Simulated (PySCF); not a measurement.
C₆H₆O₂.
Numbering: `[CH3:1][C:2](=[O:3])[c:4]1[cH:5][cH:6][o:7][cH:8]1` (hydrogens: H9, H10, H11 on C1; H12 on C5; H13 on C6; H14 on C8)

Cartesian coordinates in Å at the PBE0-D3(BJ)/def2-SVP level; atoms count from 1:
```xyz
14
C6H6O2 angstrom
C     -2.0945   -0.2431   -0.4860
C     -1.1630    0.7255    0.1966
O     -1.5625    1.7458    0.7154
C      0.2740    0.3764    0.2084
C      0.9587   -0.7575   -0.3502
C      2.2733   -0.5824   -0.0502
O      2.4482    0.5652    0.6466
C      1.2495    1.1373    0.7992
H     -2.0240   -1.2388   -0.0202
H     -1.8176   -0.3600   -1.5458
H     -3.1235    0.1285   -0.4121
H      0.5277   -1.5899   -0.9017
H      3.1712   -1.1599   -0.2532
H      1.2061    2.0777    1.3421
```

Computed with TDDFT B3LYP/def2-SVPD, vertical, gas phase, core orbitals frozen in the response in PySCF.

Transition dipole moments from the ground state, in atomic units and in the frame of the coordinates above (overall signs are arbitrary), for the states with f of 0.002 or more among the lowest 9:

```tsv
state	E (eV)	μx	μy	μz
S2	4.869	0.573	0.259	0.238
S3	5.985	0.692	-0.017	0.099
S5	6.406	0.015	-0.088	0.107
S6	6.438	1.319	-0.729	-0.231
S7	6.710	0.076	0.269	0.168
S8	7.045	-0.016	-0.055	0.092
S9	7.345	-0.044	-0.165	0.281
```

**Question.** What oscillator strength does each state have?

**Answer.** f = (2/3) ΔE |μ|² with ΔE in hartree (27.2114 eV).

```json
{"state": "S2", "|μ|² (au)": "0.452", "|μ| (D)": "1.71", "f": "0.054"}
{"state": "S3", "|μ|² (au)": "0.489", "|μ| (D)": "1.78", "f": "0.072"}
{"state": "S5", "|μ|² (au)": "0.020", "|μ| (D)": "0.36", "f": "0.003"}
{"state": "S6", "|μ|² (au)": "2.324", "|μ| (D)": "3.87", "f": "0.366"}
{"state": "S7", "|μ|² (au)": "0.106", "|μ| (D)": "0.83", "f": "0.017"}
{"state": "S8", "|μ|² (au)": "0.012", "|μ| (D)": "0.28", "f": "0.002"}
{"state": "S9", "|μ|² (au)": "0.108", "|μ| (D)": "0.84", "f": "0.019"}
```

**Question.** Which bond between heavy atoms lies closest to the direction of the S6 transition dipole?

**Answer.** O7–C8, at 4° from it; next C2–C4 at 18°.

**Question.** What angle do the transition dipoles of S3 and S6 make?

**Answer.** |cos θ| = |μa·μb| / (|μa| |μb|) = 0.85, so θ ≈ 32° (taken between 0 and 90°, since the signs are arbitrary).

**Question.** What peak molar absorption coefficient would the strongest computed level give as a lone Gaussian band 0.4 eV wide at half height?

**Answer.** ε(max) = 2.175×10⁸ f / FWHM, with the width in cm⁻¹. S6: 2.175×10⁸ × 0.3665 / 3226 ≈ 25000 L mol⁻¹ cm⁻¹.

All these states lie below the vertical ionisation energy of 9.16 eV (ΔSCF).

One conformer stands for the species.

The TDDFT B3LYP/def2-SVPD run behind this (14 atoms in its input) took 3.2 min of wall time on one thread (processor not recorded).
